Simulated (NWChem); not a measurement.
```csv
,SMILES,formula,geometry optimised at
A,[O]=[Ti]([Cl])[Cl],TiOCl2,PBE0/def2-SVP
B,FC(=C=C)Br,C3H2BrF,PBE0/def2-SVP
C,[GeH2]([SiH3])[SiH3],GeSi2H8,PBE0/def2-SVP
D,O=CC[SiH3],C2H6OSi,PBE0/def2-SVP
```

Problem. Rank by dipole moment, lowest first, as NWChem gives it at PBE0/3-21G. Flexible species stand in one conformer each, which need not be the lowest.

Solution. C (0.13 D), A (0.64 D), B (1.86 D), D (2.47 D)
